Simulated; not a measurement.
The tennessine anion Ts- inside a hard spherical wall (all orbitals vanish at R), configuration held at [Rn] 5f14 6d10 7s2 7p6 and not refilled when levels cross. Calculated with a radial shooting solver on a logarithmic mesh with Libxc functionals: scalar-relativistic Kohn-Sham, PBE, spin-polarised, spherical densities, finite nucleus; Fermi nuclear charge, rms radius 6.13 fm (estimated from 0.836 A^(1/3) + 0.57 fm). Eigenvalues in eV for spin up, with the zero of energy where the potential of the charges vanishes at infinity; a dash marks a level that is unbound or too diffuse for the functional's potential to be trusted. A positive occupied level is held by the wall or, in an anion where self-interaction has pushed it up, behind a barrier. The pressure on the wall is -dE/dV.

[
 {"R (bohr)": "20", "E (hartree)": "-52888.7630", "kinetic (hartree)": "73095.875", "e(6p)": "-96.221", "e(6d)": "-24.331", "e(7s)": "-17.805", "e(7p)": "-0.015", "e(7d, empty)": "2.863", "e(6f, empty)": "3.359", "pressure (GPa)": "< 0.0001"},
 {"R (bohr)": "12", "E (hartree)": "-52888.7624", "kinetic (hartree)": "73095.879", "e(6p)": "-96.157", "e(6d)": "-24.267", "e(7s)": "-17.743", "e(7p)": "0.038", "e(7d, empty)": "4.944", "e(6f, empty)": "6.556", "pressure (GPa)": "0.00710"},
 {"R (bohr)": "10", "E (hartree)": "-52888.7602", "kinetic (hartree)": "73095.894", "e(6p)": "-96.000", "e(6d)": "-24.112", "e(7s)": "-17.594", "e(7p)": "0.165", "e(7d, empty)": "6.048", "e(6f, empty)": "8.431", "pressure (GPa)": "0.0553"},
 {"R (bohr)": "8", "E (hartree)": "-52888.7467", "kinetic (hartree)": "73095.974", "e(6p)": "-95.429", "e(6d)": "-23.549", "e(7s)": "-17.063", "e(7p)": "0.622", "e(7d, empty)": "7.934", "e(6f, empty)": "11.421", "pressure (GPa)": "0.549"},
 {"R (bohr)": "7", "E (hartree)": "-52888.7208", "kinetic (hartree)": "73096.112", "e(6p)": "-94.687", "e(6d)": "-22.821", "e(7s)": "-16.391", "e(7p)": "1.226", "e(7d, empty)": "9.606", "e(6f, empty)": "13.629", "pressure (GPa)": "1.96"},
 {"R (bohr)": "5", "E (hartree)": "-52888.4177", "kinetic (hartree)": "73097.512", "e(6p)": "-90.229", "e(6d)": "-18.523", "e(7s)": "-12.570", "e(7p)": "5.252", "e(7d, empty)": "18.060", "e(6f, empty)": "21.564", "pressure (GPa)": "37.0"},
 {"R (bohr)": "4", "E (hartree)": "-52887.5843", "kinetic (hartree)": "73101.137", "e(6p)": "-83.884", "e(6d)": "-12.604", "e(7s)": "-7.303", "e(7p)": "12.252", "e(7d, empty)": "30.985", "e(6f, empty)": "30.516", "pressure (GPa)": "229"},
 {"R (bohr)": "3.5", "E (hartree)": "-52886.3869", "kinetic (hartree)": "73106.315", "e(6p)": "-77.802", "e(6d)": "-7.068", "e(7s)": "-2.001", "e(7p)": "20.093", "e(7d, empty)": "44.510", "e(6f, empty)": "38.604", "pressure (GPa)": "672"},
 {"R (bohr)": "2", "E (hartree)": "-52850.1625", "kinetic (hartree)": "73246.243", "e(6p)": "-8.713", "e(6d)": "64.943", "e(7s)": "95.930", "e(7p)": "164.71", "e(7d, empty)": "242.18", "e(6f, empty)": "140.29", "pressure (GPa)": "52800"},
 {"R (bohr)": "1.5", "E (hartree)": "-52748.1681", "kinetic (hartree)": "73589.584", "e(6p)": "95.712", "e(6d)": "197.30", "e(7s)": "318.20", "e(7p)": "453.81", "e(7d, empty)": "580.00", "e(6f, empty)": "315.68", "pressure (GPa)": "421000"}
]

Run times: 10 timed runs behind this took 0.33 to 0.36 s of wall time each (median 0.34 s), on one thread of Arm Neoverse V2. The hosts were shared with other jobs.
